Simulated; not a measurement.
## A basis-limit estimate, worked out

An elementary step of CH$_{6}$O$_{2}$Si, closed shell (CH₄O₂Si ([CH3][Si]([O])[OH]) + H₂ → CH₄O₂Si ([CH2][Si]([OH])[OH]) + H₂; bonds formed: H2–H4, O6–H10; bonds broken: H2–H10, C3–H4). “Start” is the structure reached by relaxing down from the saddle towards the reactants; PBE0-D4/def2-TZVP structures. The saddle:

```tsv
atom	x (Å)	y (Å)	z (Å)
Si1	-0.0401	-0.1809	0.7892
H2	-0.9007	-0.0258	-1.8314
C3	0.7508	0.9511	-0.2952
H4	-0.0296	0.3837	-1.3319
O5	0.7257	-1.1713	1.8087
O6	-1.4802	-0.5734	0.2734
H7	1.8348	1.0112	-0.3467
H8	0.2738	1.9306	-0.3242
H9	0.2647	-1.9699	2.0829
H10	-1.3993	-0.3554	-0.8249
```

Computed with an electronic-structure code (basis: def2-TZVPP and def2-QZVPP); correlated methods freeze the cores.

Energies in eV:

| quantity | saddle | start |
| --- | --- | --- |
| Hartree–Fock, triple zeta (X = 3) | -13062.68236 | -13065.87341 |
| Hartree–Fock, quadruple zeta (X = 4) | -13063.19857 | -13066.39239 |
| MP2 correlation, X = 3 | -22.41260 | -21.77335 |
| MP2 correlation, X = 4 | -24.07171 | -23.42309 |
| CCSD(T) correlation, X = 3 | -23.91728 | -23.25733 |

(1) Work out the barrier at the basis limit: extrapolate Hartree–Fock as E(X) = E∞ + A exp(−7.88 √X) and the MP2 correlation as E(X) = E∞ + B X^−2.97 (the exponents that Neese and Valeev fitted for def2-TZVPP and QZVPP), then add CCSD(T) − MP2 in triple zeta.

T1 diagnostic: at most 0.018.

Results:

(1) Each step is linear, so take the differences first (saddle − start): Hartree–Fock 3.19105 (X = 3) and 3.19382 (X = 4); MP2 correlation -0.63925 and -0.64862; CCSD(T) correlation -0.65995.
Two points give E∞ = E(4) + w [E(4) − E(3)], with w = 1/(exp(7.88 (2 − √3)) − 1) = 0.1377 for Hartree–Fock and w = 1/((4/3)^2.97 − 1) = 0.7407 for the correlation.
Hartree–Fock: 3.19382 + 0.1377 × 0.00277 = 3.1942 eV.
MP2 correlation: -0.64862 + 0.7407 × (-0.00937) = -0.6556 eV.
CCSD(T) − MP2: -0.65995 − (-0.63925) = -0.0207 eV.
Sum: 3.1942 + (-0.6556) + (-0.0207) = 2.5179 eV, or 58.06 kcal/mol. Plain CCSD(T) in triple zeta gives 2.5311 eV, so the larger basis shifts the result by -0.0132 eV.

Labels in which every atom is bracketed show which atoms are joined, not bond orders.

For scale, one of the runs: CCSD(T)/def2-TZVPP, 219 basis functions, launched by `dft run in.yaml --threads 4 --pin off --events-out ev --progress --plain --max-ram 9574MiB`. The run took 48 s on 4 CPU threads of an Arm Neoverse V2 (shared host), with 3.4 GiB of host memory at its peak.
